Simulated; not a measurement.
A set of 12 reactions (ligand exchange), with CCSD(T)/CBS values in kJ/mol:

```csv
reaction,ΔE
`CB(F)C[SiH3]` + `C=C=C(O)Cl` → `C=C=C(Cl)O[SiH3]` + `CB(C)F`,-76.1
`[CH3][GeH]([CH3])[SH]` + CH₃OH → `C[O][GeH]([CH3])[SH]` + CH₄,-54.2
`O[SiH](F)CF` + HI → `O[SiH](I)CF` + H–F,56.1
`CB(F)CO` + `O[SiH3]` → `OCB(F)O[SiH3]` + CH₄,-151.4
`C[Te]CO` + `O[AsH2]` → `C[Te][AsH]O` + CH₃OH,-93.5
`C[S][Mg][Br]` + HCl → `[Cl][Mg][Br]` + CH₃SH,-82.8
`N[SiH2][SiH](N)Cl` + HBr → `N[SiH](Cl)Br` + `N[SiH3]`,-101.6
`C[NH][AlH][SiH3]` + `[OH][Ge][F]` → `[F][Ge][O][SiH3]` + `C[NH][AlH2]`,-87.7
`C[S][Mg][Br]` + CH₃SH → `C[S][Mg][S]C` + HBr,94.4
`C[N](C)[Cd][Cl]` + CH₃OH → `C[O][Cd][Cl]` + `CNC`,-16.2
`[CH3][GeH]([CH3])[SH]` + NH₃ → `[CH3][GeH]([NH2])[SH]` + CH₄,-20.3
`CB(F)C[SiH3]` + HCl → `FB(Cl)C[SiH3]` + CH₄,-89.2
```

Gas-phase electronic energies from the program, PBE0-D4/def2-TZVP geometries. CCSD(T)/CBS adds triple-zeta CCSD(T) − MP2 to the extrapolated MP2 energy (def2 sets, frozen cores). This one scheme is used for every species. DFT in def2-TZVPP. B3LYP here is the variant with VWN-RPA as its local correlation; programs differ in this. def2 core potentials past Kr. For As, Br, Cd, Ge, I, Mg, Te outer-core shells are correlated without core-valence functions, which leaves a few kJ/mol of doubt a bond. Scalar relativity is left out up to krypton. One conformer a species, not always the lowest.

Q: Give the mean, mean absolute and largest difference (level minus CCSD(T)/CBS, kJ/mol) for: PBE-D4, r2SCAN-D4, B3LYP-D4, ωB97X-V, ωB97M-V, PBE, r2SCAN, B3LYP, HF/def2-TZVPP, CCSD/def2-TZVPP, CCSD(T)/def2-TZVPP, HF/def2-QZVPP, HF/CBS(def2), CCSD/CBS(def2). (An estimate is asked.)

A: The calculation gave: 
| level | mean | mean absolute | largest |
| --- | --- | --- | --- |
| PBE-D4 | 4.3 | 7.7 | 27.5 |
| r2SCAN-D4 | -0.1 | 3.9 | 7.8 |
| B3LYP-D4 | -1.4 | 4.1 | 8.6 |
| ωB97X-V | 0.7 | 3.4 | 9.8 |
| ωB97M-V | -0.1 | 2.7 | 8.8 |
| PBE | 4.9 | 7.3 | 28.2 |
| r2SCAN | -0.1 | 4.0 | 7.6 |
| B3LYP | -0.3 | 4.3 | 18.0 |
| HF/def2-TZVPP | -6.4 | 14.4 | -27.7 |
| CCSD/def2-TZVPP | 1.3 | 2.9 | 13.6 |
| CCSD(T)/def2-TZVPP | 1.6 | 2.5 | 9.5 |
| HF/def2-QZVPP | -6.8 | 15.1 | -30.2 |
| HF/CBS(def2) | -6.9 | 15.2 | -30.6 |
| CCSD/CBS(def2) | -0.3 | 2.0 | 4.1 |

The largest T1 diagnostic in the set is 0.016, for `C[O][Cd][Cl]` (customary mark 0.02).

CCSD(T)/CBS is a level of theory with its own doubt, and the functionals carry their triple-zeta basis error, so these figures describe this set and don't rank the functionals.

Wall-clock times of runs on species here (2 to 13 atoms): PBE-D4/def2-TZVPP single point (37 runs), 0.2 to 3.6 s each on 2 to 4 threads, plus one NVIDIA H100 GPU for one of the runs; B97M-V/def2-TZVPP single point (32 runs), 0.45 to 13 s each on 2 to 4 threads; wB97M-V/def2-TZVPP single point (37 runs), 0.55 to 15 s each on 2 to 4 threads, plus one NVIDIA H100 GPU for one of the runs; PBE0-D4/def2-TZVP vibrational analysis (32 runs), 1.2 s to 3 min each on 2 to 4 threads. They ran on various AMD EPYC, Arm Neoverse and Intel Xeon processors (where recorded). Some hosts and some GPUs were shared, so the times are rough. The program was a development build.
